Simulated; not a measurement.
All-electron atom: Au2+ in [Xe] 4f14 5d9 (the NIST ground configuration).

Method: non-relativistic Kohn-Sham, SOGGA, spin-polarised, spherical densities, point nucleus; open shells are filled with parallel spins first (spin-orbit coupling, left out, can overturn this in heavy ions); relativity is left out, which matters for an element this heavy; computed with a radial shooting solver on a logarithmic mesh with Libxc functionals.

Energy parts (Ry):
| part | energy |
|---|---|
| total | -35726.2234 |
| kinetic | 35717.6004 |
| electron-nucleus | -84991.6150 |
| Hartree | 14220.2956 |
| exchange-correlation | -672.5044 |

Orbitals (lengths in bohr, moments of r in powers of bohr; r(90%) holds 90 % of the orbital's charge):
\begin{tabular}{lrrrrr}
orbital & occ. & eigenvalue (Ry) & <r^4> & r(90%) & <r> \\ \hline
1s up & 1 & -5370.654 & 6.072e-07 & 0.0341 & 0.01917 \\
1s down & 1 & -5370.654 & 6.072e-07 & 0.0341 & 0.01917 \\
2s up & 1 & -897.5766 & 0.00009775 & 0.124 & 0.08074 \\
2s down & 1 & -897.5704 & 0.00009775 & 0.124 & 0.08074 \\
2p up & 3 & -863.0637 & 0.00006120 & 0.110 & 0.06822 \\
2p down & 3 & -863.0589 & 0.00006120 & 0.110 & 0.06822 \\
3s up & 1 & -211.2483 & 0.003327 & 0.297 & 0.2038 \\
3s down & 1 & -211.2455 & 0.003326 & 0.297 & 0.2038 \\
3p up & 3 & -194.9630 & 0.002941 & 0.289 & 0.1941 \\
3p down & 3 & -194.9602 & 0.002941 & 0.289 & 0.1941 \\
3d up & 5 & -164.5500 & 0.001958 & 0.262 & 0.1695 \\
3d down & 5 & -164.5457 & 0.001958 & 0.262 & 0.1695 \\
4s up & 1 & -45.75501 & 0.07403 & 0.642 & 0.4489 \\
4s down & 1 & -45.74996 & 0.07401 & 0.642 & 0.4488 \\
4p up & 3 & -38.73160 & 0.07987 & 0.655 & 0.4529 \\
4p down & 3 & -38.72619 & 0.07984 & 0.655 & 0.4529 \\
4d up & 5 & -25.81281 & 0.09496 & 0.686 & 0.4610 \\
4d down & 5 & -25.80631 & 0.09488 & 0.686 & 0.4609 \\
4f up & 7 & -8.50192 & 0.1646 & 0.778 & 0.4869 \\
4f down & 7 & -8.49336 & 0.1638 & 0.777 & 0.4865 \\
5s up & 1 & -7.77373 & 2.025 & 1.47 & 1.025 \\
5s down & 1 & -7.73059 & 2.019 & 1.46 & 1.025 \\
5p up & 3 & -5.54460 & 2.964 & 1.61 & 1.114 \\
5p down & 3 & -5.49850 & 2.959 & 1.61 & 1.113 \\
5d up & 5 & -2.08296 & 11.15 & 2.25 & 1.470 \\
5d down & 4 & -2.03495 & 11.39 & 2.26 & 1.474 \\
\end{tabular}

The highest occupied level is 5d down at -27.687 eV. The density falls to 0.001 e/bohr^3 at r = 3.46 bohr. For comparison, the ionisation energy in NIST's Atomic Spectra Database is 30 eV (theoretical). In exact Kohn-Sham theory the highest level is minus the ionisation energy, but local and semilocal functionals leave it too shallow, through self-interaction and a potential that decays too fast; potentials with the right tail come closer. The spin density at the nucleus is -0.6694 e/bohr^3 (1s -0.0165, 2s -0.0679, 3s -0.0560, 4s 0.0615, 5s -0.5906). Summed over all electrons, <r^2> = 42.58 bohr^2, which gives a Langevin (diamagnetic) susceptibility term of -33.7 x 10^-6 cm^3/mol. Virial ratio -V/T = 2.00024. The electron density at the nucleus is 3.536e+05 e/bohr^3.

The calculation behind this needed 0.22 s of wall time on one thread (processor not recorded).
